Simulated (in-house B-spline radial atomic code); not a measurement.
Radial electron density of At+, [Xe] 4f14 5d10 6s2 6p4. Method: scalar-relativistic (X2C) BHandHLYP, spin-polarised, spherical fractional occupations, Fermi nucleus of rms radius 5.53912 fm. Calculated with an all-electron radial atomic-structure program (B-spline basis).

Caution: exact exchange at fractional occupations of open shells leaves self-interaction of up to several eV.

One-electron X2C: radii and densities carry no picture-change correction, so inner-shell <1/r> comes out high (for 1s by about 2 % at Z = 33, 5 % at 54, 10 % at 75, 30 % at 118) and <r> low.

Columns: r (bohr), 4πr²n(r) (electrons per bohr), bar.

```
0.000235    4.017 #
0.000294    5.401 #
0.000369     7.25 ##
0.000461    9.621 ###
0.000577    12.73 ###
0.000723    16.78 #####
0.000904    21.91 ######
 0.00113    28.39 ########
 0.00142    36.67 ##########
 0.00177    46.39 #############
 0.00222    58.22 ################
 0.00278    71.63 ####################
 0.00348    86.11 ########################
 0.00435    100.5 ###########################
 0.00545    113.5 ###############################
 0.00682    122.7 ##################################
 0.00853    126.3 ###################################
  0.0107    123.4 ##################################
  0.0134    115.4 ################################
  0.0167    107.3 #############################
  0.0209    105.9 #############################
  0.0262    117.4 ################################
  0.0328    139.5 ######################################
   0.041    159.3 ############################################
  0.0514    160.9 ############################################
  0.0643    142.8 #######################################
  0.0805    127.2 ###################################
   0.101    136.3 #####################################
   0.126    153.3 ##########################################
   0.158    139.8 ######################################
   0.197    102.6 ############################
   0.247    89.31 ########################
   0.309    103.9 ############################
   0.387       97 ###########################
   0.485    62.12 #################
   0.606       37 ##########
   0.759    29.88 ########
    0.95    24.14 #######
    1.19    15.14 ####
    1.49     8.46 ##
    1.86    5.255 #
    2.33    3.323 #
    2.92    1.722 
    3.65   0.6507 
    4.57    0.163 
    5.72  0.02477 
    7.16 0.002026 
    8.96 8.105e-05
```

On this grid the curve has 4 maxima, near 0.00853, 0.0514, 0.126, 0.309 bohr.

The 6p up radial function P(r) = rR(r), positive near the nucleus:

| r (bohr) | P |
| --- | --- |
| 0.000577 | 0.0008049 |
| 0.000904 | 0.001501 |
| 0.00142 | 0.00286 |
| 0.00222 | 0.00549 |
| 0.00348 | 0.01063 |
| 0.00545 | 0.02036 |
| 0.00853 | 0.03777 |
| 0.0134 | 0.0658 |
| 0.0209 | 0.1001 |
| 0.0328 | 0.1185 |
| 0.0514 | 0.06985 |
| 0.0805 | -0.07048 |
| 0.126 | -0.1604 |
| 0.197 | 0.02947 |
| 0.309 | 0.2305 |
| 0.485 | -0.09581 |
| 0.759 | -0.3521 |
| 1.19 | 0.1688 |
| 1.86 | 0.7086 |
| 2.92 | 0.5781 |
| 4.57 | 0.186 |
| 7.16 | 0.01871 |

Timing: the run behind this took 0.51 s (wall time) on one thread (processor not recorded).
